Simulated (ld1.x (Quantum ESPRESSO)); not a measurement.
**Pseudopotential generation for Am (Z = 95): ultrasoft, PBEsol, scalar-relativistic.**

* Element: Am (Z = 95)
* Generator: ld1.x (Quantum ESPRESSO) 7.5
* Type: ultrasoft
* Functional: PBEsol
* Relativity: scalar-relativistic
* Frozen core: [Xe] 4f14 5d10
* Valence charge: 17
* Reference configuration: 5f7 6s2 6p6 6d0 7s0.5 7p0 (charge +1.5)
* Partial waves: 6s (bound): rcut 1.75, rcutus 2.30 bohr; 7s (bound): rcut 1.75, rcutus 2.30 bohr; 6p (bound): rcut 2.20, rcutus 2.60 bohr; 7p (bound, empty): rcut 2.20, rcutus 2.60 bohr; 6d (bound, empty): rcut 3.60, rcutus 3.95 bohr; 6d channel at 0.2 Ry: rcut 3.60, rcutus 3.95 bohr; 5f (bound): rcut 1.00, rcutus 1.20 bohr; 5f channel at 1.9 Ry: rcut 1.00, rcutus 1.20 bohr
* Local potential: all-electron potential smoothed inside 1.75 bohr (lloc = -1)
* Core correction: none
* Augmentation charge: PSQ, radius 1.15 bohr

All-electron outer shells of the reference configuration (PBEsol, scalar-relativistic, ld1.x):

| shell | level (eV) | outermost node (bohr) | outermost maximum (bohr) |
| --- | --- | --- | --- |
| 5p | -242.43 | 0.39 | 0.67 |
| 5d | -120.89 | 0.41 | 0.75 |
| 6s | -60.80 | 0.73 | 1.26 |
| 6p | -32.78 | 0.83 | 1.52 |
| 5f | -12.35 | 0.41 | 0.96 |
| 7s | -11.79 | 1.65 | 3.15 |
| 6d | -9.84 | 1.00 | 2.27 |
| 7p | -7.29 | 2.09 | 4.25 |

Does the generator finish with these settings?

Yes, a potential is produced and its reference levels are reproduced.

Does the potential have ghost states?

Ghost state, extra bound levels that the all-electron valence spectrum of the same l lacks: s at -18.5 eV (p, d not tested). A true bound ghost makes a file unfit for plane-wave use. The logarithmic derivative shows an extra or strongly shifted pseudo pole above the reference energy (d near 1.11 Ry).

Is the overlap operator S = 1 + Σ q|β⟩⟨β| positive definite (Bessel basis up to 400 Ry)?

No: its lowest eigenvalue is -1.372, in the d channel, so the generalised eigenproblem breaks down once the basis is large enough.

Its largest configuration-test error is -226 meV (5f7 6s2 6p6 6d1 7s1 7p0). 1 of 7 tests not solved or not reliable. Not counted: 5f6 6s2 6p6 6d1 7s2 7p0 (solver errors, printed error -2.2 eV).

Its overlap operator is not positive definite in a basis up to 400 Ry (lowest eigenvalue p -0.02, d -1.37), so the file is unfit for use: the generalised eigenproblem breaks down once the basis is large enough, and its test numbers describe a broken file.

Cost: the run behind this took 8.2 s of wall time on one thread (processor not recorded).
